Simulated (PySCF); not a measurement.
The vertical singlet excitations below were computed for one of the candidates. Method: TDDFT PBE0/def2-SVPD, vertical, gas phase, core orbitals frozen in the response in PySCF. Geometries: GFN2-xTB, one conformer each.

```csv
state,E (eV),λ (nm),f
S1,3.31,375.1,0.0001
S2,4.94,251.0,0.087
S3,5.44,228.0,0.123
S4,5.87,211.1,0.013
S5,6.17,200.8,0.065
S6,6.40,193.6,0.040
```

Triplets computed (Tamm–Dancoff): 2.95, 3.09 eV.

Task: Which structure fits? All have the formula C3H3FN2S.
A. `FCc1ncsn1`
B. `Cc1nsc(F)n1`
C. `N#C[C@@H](F)C(N)=S`

Result: C. Its S1, at 3.31 eV, is the lowest among the candidates; the nearest of the others has S1 at 5.12 eV. S1 is HOMO→LUMO (99%). S1 has the pattern of n→π* at C=S. At the same level the other candidates give, for their lowest levels:
- `FCc1ncsn1`: 5.12 eV (f 0.001); 5.91 eV (f 0.084); 5.93 eV (f 0.012); 6.34 eV (f 0.000); 6.69 eV (f 0.017); T1 4.04 eV; HOMO -8.38, LUMO -1.73 eV
- `Cc1nsc(F)n1`: 5.53 eV (f 0.001); 5.74 eV (f 0.000); 5.87 eV (f 0.093); 6.50 eV (f 0.002); 6.60 eV (f 0.014); T1 4.05 eV; HOMO -7.89, LUMO -1.27 eV

The values belong to the conformer `[N:1]#[C:2][C@@H:3]([F:4])[C:5]([NH2:6])=[S:7]`: C2–C3–C5–N6 -95°, H–N6–C5–C3 -5°, H–N6–C5–C3 180°.

Run times: 3 timed runs behind this (TDDFT PBE0/def2-SVPD; inputs of 10 atoms) needed 13 to 23 s of wall time each, on one thread of various Arm Neoverse and Intel Xeon processors. The hosts were shared with other jobs.
